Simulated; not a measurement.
Isoelectronic series with 34 electrons, each ion in its NIST ground configuration. All-electron calculation, Dirac Kohn-Sham, PBE, spin-unpolarised, spherical densities, finite nucleus; open shells fill j = l - 1/2 first; Fermi nuclear charge, rms radius of each element as measured or else 0.836 A^(1/3) + 0.57 fm. Program: a radial shooting solver on a logarithmic mesh with Libxc functionals. Total energies (hartree) and mean radii <r> (bohr):

| ion | configuration | E (hartree) | 4p3/2 | 4p1/2 |
|---|---|---|---|---|
| Se | [Ar] 3d10 4s2 4p4 | -2430.10258 | 2.323 | 2.271 |
| Mo8+ | [Ar] 3d10 4s2 4p4 | -4031.46995 | 1.112 | 1.092 |
| Sn16+ | [Ar] 3d10 4s2 4p4 | -6082.04633 | 0.7775 | 0.7596 |
| Ce24+ | [Ar] 3d10 4s2 4p4 | -8600.7296 | 0.6026 | 0.5847 |
| Dy32+ | [Ar] 3d10 4s2 4p4 | -11614.0871 | 0.4928 | 0.4739 |
| W40+ | [Ar] 3d10 4s2 4p4 | -15157.8550 | 0.4167 | 0.3965 |
| Pb48+ | [Ar] 3d10 4s2 4p4 | -19279.8255 | 0.3606 | 0.3387 |
| Th56+ | [Ar] 3d10 4s2 4p4 | -24044.5612 | 0.3174 | 0.2934 |
| Cf64+ | [Ar] 3d10 4s2 4p4 | -29544.0409 | 0.2829 | 0.2565 |
| Sg72+ | [Ar] 3d10 4s2 4p4 | -35908.4748 | 0.2548 | 0.2255 |

Run times: 10 timed runs behind this needed 0.11 to 0.13 s of wall time each (median 0.11 s), on one thread (processor not recorded).
